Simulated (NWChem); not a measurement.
## Ionisation of C2H5S

```xyz
8

C     -1.5806     0.5296     0.3459
C     -0.5178    -0.4620     0.5661
S      1.0071    -0.0903    -0.4874
H     -1.6468     1.4292     0.9780
H     -2.1695     0.5122    -0.5839
H     -0.7964    -1.4775     0.2165
H     -0.1904    -0.5361     1.6214
H      1.2787     1.1118     0.0938
```
Charge 0, spin multiplicity 2.

Program: NWChem. All single points use one geometry, from UPBE/def2-SVP, a minimum by its harmonic frequencies. It is one conformer; others weren't searched.

Basis set: def2-TZVP. The species with one electron less has spin multiplicity 1 and keeps the geometry of the parent. Δ marks differences of total energies (open shells unrestricted). −ε marks an orbital energy of the parent. That orbital need not have the symmetry of the hole or added electron in the Δ rows. That singlet is a closed-shell solution.

B3LYP has NWChem's definition, with VWN1-RPA local correlation. The structure started from a generated list of species. The stability of the SCF solutions was not checked.

Task: Order these methods by the first vertical ionisation energy they give, lowest first: ΔB3LYP, ΔPBE, Δr2SCAN, −ε(alpha HOMO) of PBE, evGW0@PBE.

Result: −ε(alpha HOMO) of PBE (4.86 eV), evGW0@PBE (7.97 eV), ΔPBE (8.19 eV), ΔB3LYP (8.33 eV), Δr2SCAN (8.45 eV)
